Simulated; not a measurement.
Results of a calculation; reference values are marked as such.
Species: C2+. Configuration: 1s1 2s2 2p1 (not the ground configuration). Code: a radial shooting solver on a logarithmic mesh with Libxc functionals. Model: scalar-relativistic Kohn-Sham, LDA (Slater exchange, VWN5 correlation), spin-unpolarised, spherical densities, finite nucleus; Fermi nuclear charge, rms radius 2.4702 fm.

Normalised radial functions P(r) = r R(r), r in bohr:

```
   r/bohr * 1s, o 3p (the largest magnitude, 1.76, reaches the edge; | marks zero, & curves that meet)
  0.02368                             o        *
  0.02986                             o          *
  0.03766                             o            *
  0.04712                             o               *
  0.05942                             o                 *
  0.07494                             o                    *
   0.0945                             |o                      *
   0.1192                             |o                        *
   0.1503                             |o                         *
   0.1895                             | o                        *
   0.2371                             | o                       *
   0.2991                             |  o                  *
   0.3771                             |   o             *
   0.4756                             |   o        *
   0.5998                             |    o  *
   0.7564                             |   *o
    0.954                             | * o
    1.193                             |*o
    1.505                            o*
    1.898                         o   *
    2.394                      o      *
    3.019                    o        *
    3.807                     o       *
    4.801                       o     *
    6.007                         o   *
    7.575                           o *
    9.553                             &
    12.05                             &
```

1s: eigenvalue -355.11 eV, 0 radial nodes, <r> = 0.259 bohr, 90 % of the charge inside 0.462 bohr. 3p (empty): eigenvalue -10.596 eV, 1 radial node at r = 1.43 bohr, <r> = 3.63 bohr, 90 % of the charge inside 5.45 bohr.

Time and hardware: the calculation behind this needed 0.05 s of wall time on one thread (processor not recorded).
